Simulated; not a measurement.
C3H7FGe can be A, `F[C@H]1C[C@@H]1[GeH3]`, or B, `C/[C]([GeH3])=C\F`.

Gas-phase electronic energies from the program, PBE0-D4/def2-TZVP geometries. CBS: MP2 limit from def2 TZ/QZ plus the TZ coupled-cluster correction, frozen cores. DFT in def2-TZVPP. B3LYP here is the variant with VWN-RPA as its local correlation; programs differ in this. For Ge outer-core shells are correlated without core-valence functions, which leaves a few kJ/mol of doubt a bond. Scalar relativity is left out up to krypton.

Problem. Which isomer does CCSD(T)/CBS put lower? Give the gap. (Estimate.)

Solution. The calculation gave: B, by 10.8 kcal/mol.

Problem. Give E(B) − E(A) in kcal/mol with r2SCAN-D4, B3LYP-D4, ωB97M-V, PBE-D4, CCSD/def2-TZVPP, MP2/def2-TZVPP, HF/def2-TZVPP. (An estimate is asked.)

Solution. The calculation gave: r2SCAN-D4 -9.7, B3LYP-D4 -12.6, ωB97M-V -9.2, PBE-D4 -9.8, CCSD/def2-TZVPP -10.1, MP2/def2-TZVPP -9.0, HF/def2-TZVPP -11.6. None reverses the order clearly.

Largest T1 diagnostic: 0.012.

From PBE to PBE0 (25 % exact exchange), in def2-TZVPP and without D4, E(B) − E(A) moves by +2.0 kcal/mol. In def2-TZVPP, CCSD(T) changes the Hartree–Fock value by +0.9 kcal/mol (the triples alone add −0.6 kcal/mol) and MP2 changes it by +2.7 kcal/mol.

Wall times of runs on species here (12 atoms): PBE-D4/def2-TZVPP single point (2 runs), 3 to 3.1 s each; B3LYP-D4/def2-TZVPP single point (2 runs), 6 to 6.5 s each; wB97M-V/def2-TZVPP single point (2 runs), 14 to 15 s each; CCSD(T)/def2-TZVPP single point (2 runs), 5.5 to 6.5 min each. They ran on 4 threads of Arm Neoverse V1. The hosts were shared, so the times are rough. The program was a development build.
